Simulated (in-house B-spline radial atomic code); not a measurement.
The outermost shell (largest non-relativistic mean radius) with and without relativity; Dirac values are averaged over j. Computed with an all-electron radial atomic-structure program (B-spline basis): non-relativistic Hartree-Fock and Dirac-Hartree-Fock, averages of the configuration (point nuclei without relativity, finite nuclei with it).

For ions that NIST doesn't list, the configuration is carried over from the isoelectronic series.

```
 ion           configuration  outermost shell  radius non-relativistic (bohr)  radius Dirac (bohr)  radius change (%)  level non-relativistic (eV)  level Dirac (eV)  spin-orbit splitting (eV)
Be3+                     1s1               1s                           0.375              0.37489          -0.028402                     -217.691           -217.74                          -
 S3+            [Ne] 3s2 3p1                ?                               ?                    ?                  ?                            ?                 ?                          ?
Ar3+            [Ne] 3s2 3p3               3p                          1.4054               1.4042          -0.085708                      -57.135           -57.144                    0.24799
Sc3+            [Ne] 3s2 3p6               3p                           1.136               1.1344           -0.14478                      -73.595           -73.629                    0.57797
Co3+                [Ar] 3d6               3d                         0.92532              0.92892            0.38837                      -56.191           -55.837                    0.22413
La3+       [Kr] 4d10 5s2 5p6               5p                          1.7874               1.7644            -1.2853                      -50.093           -50.526                     2.8276
Hf3+           [Xe] 4f14 5d1               5d                          1.9097               1.9482             2.0185                      -33.320           -32.259                    0.50291
 W3+           [Xe] 4f14 5d3                ?                               ?                    ?                  ?                            ?                 ?                          ?
Fl3+      [Rn] 5f14 6d10 7s1                ?                               ?                    ?                  ?                            ?                 ?                          ?
Lv3+  [Rn] 5f14 6d10 7s2 7p1               7p                          2.7392               2.5235            -7.8726                      -30.726           -33.215                     9.7055
```

Fill in the row of S3+.

outermost shell: 3p; radius non-relativistic (bohr): 1.6747; radius Dirac (bohr): 1.6739; radius change (%): -0.051962; level non-relativistic (eV): -46.714; level Dirac (eV): -46.713; spin-orbit splitting (eV): 0.12501.

Fill in the row of W3+.

outermost shell: 5d; radius non-relativistic (bohr): 1.7219; radius Dirac (bohr): 1.7522; radius change (%): 1.7552; level non-relativistic (eV): -37.783; level Dirac (eV): -36.609; spin-orbit splitting (eV): 0.81743.

Fill in the row of Fl3+.

outermost shell: 7s; radius non-relativistic (bohr): 2.6534; radius Dirac (bohr): 2.0443; radius change (%): -22.954; level non-relativistic (eV): -32.616; level Dirac (eV): -45.114.

Run times: 20 timed runs behind this took 0.01 to 2.2 s of wall time each (median 0.16 s), on one thread (processor not recorded).
